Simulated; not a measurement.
A set of 12 reactions (redistribution), with CCSD(T)/CBS values in kJ/mol:

```json
{"reaction": "`[BH2][GaH][OH]` + `C[Si]S` → `[BH2][GaH][CH3]` + `O[Si]S`", "ΔE": "-43.7"}
{"reaction": "`C[SiH2][BH][ZnH]` + `BC([SiH3])Cl` → `B[CH]([SiH3])[ZnH]` + `C[SiH2]BCl`", "ΔE": "-226.4"}
{"reaction": "`[AlH]1[SiH2][S]1` + `FC1=C(Cl)[SiH2]1` → `Cl[SiH]1[AlH][S]1` + `FC1=C[SiH2]1`", "ΔE": "-161.6"}
{"reaction": "`C[SiH2]C(O)(F)F` + `[CH3][Al]([OH])[SiH3]` → `C[SiH2][Al]([CH3])[OH]` + `OC(F)(F)[SiH3]`", "ΔE": "15.0"}
{"reaction": "`Cl[SiH](Cl)I` + `F[C]1=[C](Cl)[GeH2]1` → `F[Si](Cl)(Cl)I` + `Cl[C]1=[CH][GeH2]1`", "ΔE": "-233.6"}
{"reaction": "`[CH3][GeH]([F])[N]=C=O` + `O[Si](F)(F)F` → `[CH3][GeH]([OH])[F]` + `O=C=N[Si](F)(F)F`", "ΔE": "28.2"}
{"reaction": "`C#C[NH][SnH3]` + `CB(F)[SiH3]` → `C[B](F)[SnH3]` + `C#CN[SiH3]`", "ΔE": "-56.7"}
{"reaction": "`[F][InH][SiH3]` + `OCB(F)S` → `O[CH2][In]([F])[SiH3]` + `FBS`", "ΔE": "28.7"}
{"reaction": "`CO[SiH](S)Cl` + `CB(O)[SiH3]` → `CO[SiH](O)Cl` + `CB([SiH3])S`", "ΔE": "-16.3"}
{"reaction": "`[SiH3][O][In]([O][SiH3])[O][SiH3]` + `CO[SiH2]S` → `[SiH3][O][In]([SH])[O][SiH3]` + `CO[SiH2]O[SiH3]`", "ΔE": "-122.7"}
{"reaction": "`BP[SiH](C)F` + `FB(S)Cl` → `C[SiH](F)S` + `BPB(F)Cl`", "ΔE": "2.0"}
{"reaction": "`[CH3][SnH]([CH3])[SiH3]` + `[AlH2][O][SiH3]` → `[CH3][SnH]([CH3])[AlH2]` + `[SiH3]O[SiH3]`", "ΔE": "51.9"}
```

Gas-phase electronic energies from the program, PBE0-D4/def2-TZVP geometries. CCSD(T)/CBS adds triple-zeta CCSD(T) − MP2 to the extrapolated MP2 energy (def2 sets, frozen cores). This one scheme is used for every species. DFT in def2-TZVPP. B3LYP here is the variant with VWN-RPA as its local correlation; programs differ in this. def2 core potentials past Kr. For Ga, Ge, I, In, Sn outer-core shells are correlated without core-valence functions, which leaves a few kJ/mol of doubt a bond. Scalar relativity is left out up to krypton. Each species was taken in one conformer, which may not be the lowest.

Give the mean, mean absolute and largest difference (level minus CCSD(T)/CBS, kJ/mol) for: PBE-D4, PBE0-D4, ωB97M-V, PBE, r2SCAN, PBE0, B3LYP, HF/def2-TZVPP, SCS-MP2/def2-TZVPP, CCSD/def2-TZVPP, MP2/def2-QZVPP, SCS-MP2/def2-QZVPP, HF/CBS(def2), CCSD/CBS(def2). (Best estimate.)

Computed: 
```
             level  mean  mean absolute  largest
            PBE-D4   6.3            7.7     30.2
           PBE0-D4   3.9            4.8     20.5
           ωB97M-V   1.2            3.7      8.5
               PBE   6.4            8.1     32.3
            r2SCAN   2.2            3.3     12.7
              PBE0   4.0            4.7     22.2
             B3LYP   2.1            4.9     17.6
     HF/def2-TZVPP  -1.0            5.5    -16.6
SCS-MP2/def2-TZVPP  -0.7            2.1     -6.7
   CCSD/def2-TZVPP   0.5            1.7     -5.0
    MP2/def2-QZVPP  -2.8            3.3    -13.4
SCS-MP2/def2-QZVPP  -1.3            1.7     -5.0
      HF/CBS(def2)  -1.4            5.3    -16.4
    CCSD/CBS(def2)  -0.5            1.5      3.0
```

The largest T1 diagnostic in the set is 0.016, for `[F][InH][SiH3]` (customary mark 0.02).

CCSD(T)/CBS is a level of theory with its own doubt, and the functionals carry their triple-zeta basis error, so these figures describe this set and don't rank the functionals.

Wall times of runs on species here (5 to 16 atoms): PBE-D4/def2-TZVPP single point (48 runs), 0.7 to 8.5 s each on 2 to 4 threads, plus one NVIDIA H100 GPU for 3 of the runs; B97M-V/def2-TZVPP single point (38 runs), 1.7 to 32 s each on 2 to 4 threads, plus one NVIDIA H100 GPU for one of the runs; wB97M-V/def2-TZVPP single point (48 runs), 2.2 to 25 s each on 2 to 4 threads, plus one NVIDIA H100 GPU for 3 of the runs; PBE0-D4/def2-TZVP relaxation (48 runs), 3.8 s to 2.7 min each on 2 to 4 threads, plus one NVIDIA H100 GPU for 6 of the runs; CCSD(T)/def2-TZVPP single point (46 runs), 2 s to 8.5 min each on 2 to 4 threads, plus one NVIDIA H100 GPU for 7 of the runs; CCSD(T)/def2-QZVPP single point (4 runs), 14 s to 9 min each on 2 threads, plus one NVIDIA H100 GPU for 2 of the runs. They ran on various AMD EPYC, Arm Neoverse and Intel Xeon processors (where recorded). Some hosts and some GPUs were shared with other jobs. The program was a development build.
